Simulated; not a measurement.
`CC(=O)[SeH]` + `C=C[SiH](F)F` → `F[SiH](F)[SeH]` + `C=CC(C)=O`  (formal exchange of groups at the Se–C bond)

Computed with an electronic-structure code on PBE0-D4/def2-TZVP structures; ΔE is electronic, products minus reactants. CCSD(T)/CBS adds triple-zeta CCSD(T) − MP2 to the extrapolated MP2 energy (def2 sets, frozen cores). Functionals use def2-TZVPP. For Se outer-core shells are correlated without core-valence functions, which leaves a few kJ/mol of doubt a bond. Scalar relativity is left out up to krypton. One conformer a species, not always the lowest.

`CC(=O)[SeH]`:

Z-matrix (Å, degrees):
```
C
C 1 1.500
H 1 1.090 2 109.1
H 1 1.092 2 110.0 3 120.7
H 1 1.092 2 110.0 3 -120.7
O 2 1.192 1 124.9 3 0.2
Se 2 1.953 1 116.4 3 -179.8
H 7 1.469 2 95.8 1 0.0
```

`C=C[SiH](F)F`:

Z-matrix (Å, degrees):
```
Si
C 1 1.838
F 1 1.589 2 110.2
F 1 1.590 2 108.6 3 -117.6
H 1 1.476 2 115.1 3 121.1
C 2 1.331 1 122.2 3 122.3
H 2 1.089 1 119.1 3 -58.4
H 6 1.086 2 121.7 1 -0.8
H 6 1.086 2 122.1 1 179.5
```

`F[SiH](F)[SeH]`:

```xyz
6

F    -1.573    0.527    0.455
Si   -0.007    0.510    0.209
F     0.632    0.091    1.597
Se    0.551   -0.934   -1.420
H     0.448    1.862   -0.155
H    -0.050   -2.056   -0.685
```

`C=CC(C)=O`:

Z-matrix (Å, degrees):
```
C
C 1 1.506
H 1 1.088 2 108.9
H 1 1.093 2 110.8 3 -120.5
H 1 1.093 2 110.7 3 120.4
C 2 1.481 1 119.1 3 179.6
O 2 1.211 1 121.4 3 -0.4
C 6 1.328 2 124.9 1 -0.0
H 6 1.086 2 113.9 1 180.0
H 8 1.084 6 121.4 2 180.0
H 8 1.084 6 122.0 2 -0.0
```

CCSD(T)/CBS gives -56.6 kJ/mol.

Another level gave -40.9 kJ/mol. Which?
A. PBE0-D4/def2-TZVPP
B. BLYP/def2-TZVPP
C. PBE/def2-TZVPP
D. HF/def2-TZVPP

B. BLYP -40.9, PBE0-D4 -55.2, PBE -46.8, HF/def2-TZVPP -63.8 kJ/mol.

What do rigid-rotor, harmonic-oscillator terms from PBE0-D4/def2-TZVP frequencies (298.15 K, 1 bar) make of the CCSD(T)/CBS value? (Estimate.)

Computed: ΔZPE = +1.7 kJ/mol, ΔH = -54.9 kJ/mol, ΔS = 1 J/(mol·K), ΔG = -55.0 kJ/mol.

Largest T1 diagnostic among the species: 0.014.

Leaving LDA and LC-ωPBE aside and taking each functional with its dispersion term where it has one, the values, not all of them listed here, spread over 17.5 kJ/mol, from PBE-QIDH to BLYP-D4. LDA lies −6.4 kJ/mol from PBE without D4. From PBE to PBE0 (25 % exact exchange), in def2-TZVPP and without D4, ΔE moves by −8.5 kJ/mol. In def2-TZVPP, CCSD(T) changes the Hartree–Fock value by +11.4 kJ/mol (the triples alone add +2.5 kJ/mol) and MP2 changes it by +11.0 kJ/mol.

CCSD(T)/CBS has its own doubt, a few kJ/mol and more with outer-core shells, so smaller differences from it don't rank the levels.

Wall times of runs on species here (6 to 11 atoms): BLYP-D4/def2-TZVPP single point (4 runs), 2 to 3.3 s each; LC-wPBE/def2-TZVPP single point (2 runs), 2.2 to 3.2 s each; PBE0-D4/def2-TZVPP single point (4 runs), 2.2 to 4.4 s each; PBE0-D4/def2-TZVP relaxation (4 runs), 18 to 66 s each; CCSD(T)/def2-TZVPP single point (4 runs), 1.7 to 3.7 min each; PBE0-D4/def2-TZVP vibrational analysis (4 runs), 1.8 to 3.5 min each. They ran on 2 to 4 threads of Arm Neoverse V1 (where recorded). Some hosts were shared, so the times are rough. The program was a development build.
